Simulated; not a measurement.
Reaction (cleavage of the P–Si bond): `C#C[SiH2]P` + CH₃SH → `CSP` + `C#C[SiH3]`

Computed with an electronic-structure code on PBE0-D4/def2-TZVP structures; ΔE is electronic, products minus reactants. CCSD(T)/CBS adds triple-zeta CCSD(T) − MP2 to the extrapolated MP2 energy (def2 sets, frozen cores). This one scheme is used for every species. Functionals use def2-TZVPP. Each species was taken in one conformer, which may not be the lowest.

```tsv
level	ΔE (kcal/mol)
LDA (SPW92)	3.4
PBE-D4	3.2
ωB97M-V	2.6
HF/def2-QZVPP	1.6
```

Problem. What does CCSD(T)/CBS give? (Estimate.)

Solution. The program gave: +2.9 kcal/mol. The listed levels differ from it by 0.5, 0.3, -0.3, -1.3 kcal/mol.

Largest T1 diagnostic among the species: 0.014.

In def2-TZVPP, CCSD(T) changes the Hartree–Fock value by +1.9 kcal/mol (the triples alone add −0.0 kcal/mol) and MP2 changes it by +1.1 kcal/mol. At CCSD(T), def2-SVP lies +2.0 kcal/mol from the extrapolated value and def2-TZVPP +0.7 kcal/mol. Leaving LDA and LC-ωPBE aside and taking each functional with its dispersion term where it has one, the values, not all of them listed here, spread over 1.7 kcal/mol, from BLYP-D4 to B97M-V.

CCSD(T)/CBS has its own doubt, a few kJ/mol and more with outer-core shells, so smaller differences from it don't rank the levels.

Wall times of runs on species here (6 to 9 atoms): CCSD(T)/def2-SVP single point (4 runs), 0.2 to 3.1 s each; PBE0-D4/def2-TZVP vibrational analysis (4 runs), 7.5 s to 2.7 min each. They ran on 2 to 4 threads of Arm Neoverse V1 or Intel Xeon 6975P-C (where recorded). Some hosts were shared, so the times are rough. The program was a development build.
